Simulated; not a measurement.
# Ligand exchange: C3H9B + CH4S2 → C2H7BS + C2H6S

Gas-phase species: C3H9B `CBCC`, singlet; CH4S2 (methyl hydrodisulfide) `CSS`, singlet; C2H7BS `CCBS`, singlet; C2H6S (dimethyl sulfide) `CSC`, singlet. The partners trade CH3 for SH: B–CH3 and S–SH bonds give way to B–SH and S–CH3.

Shapes, held fixed at every level: PBE0-D4/def2-TZVP. Flexible molecules stand in one conformer, not always the lowest. Programs: an electronic-structure code. The zero-point and thermal change to 298 K, harmonic and unscaled (PBE0-D4/def2-TZVP), is +4.9 kJ/mol.

```csv
level,kind,ΔH(298 K) (kJ/mol),less CCSD(T)/CBS estimate,core time (sum over the molecules)
HF/def2-SVP,Hartree–Fock,-79.5,-11.9,–
PBE-D4/def2-TZVPP,GGA,-62.4,+5.2,21 s
r2SCAN-D4/def2-TZVPP,meta-GGA,-64.3,+3.3,35 s
B3LYP-D4/def2-TZVPP,global hybrid,-61.5,+6.1,33 s
PBE0-D4/def2-TZVPP,global hybrid,-64.3,+3.3,23 s
B2PLYP/def2-TZVPP,double hybrid,-67.4,+0.2,42 s
CCSD(T)/CBS estimate,coupled cluster or CI,-67.6,0.0,–
```

The highest level, CCSD(T)/CBS estimate, gives ΔH(298 K) = -67.6 kJ/mol; the levels span -79.5 to -61.5. The column of differences is taken from that level and isn't an error. No measured value is set beside it here. The CBS estimate extrapolates MP2 from def2-TZVPP and def2-QZVPP and adds CCSD(T) − MP2 in the triple-zeta set, cores frozen. Core time is wall time times threads, on shared x86 and Arm servers, and rough.

Run times: 36 timed runs behind this (inputs of 7 to 13 atoms) took 1 s to 5.4 min of wall time each (median 4.4 s), on 2 threads (processor not recorded), plus one NVIDIA H100 GPU for 2 of the runs. Some GPUs were shared with other jobs. The program was a development build.
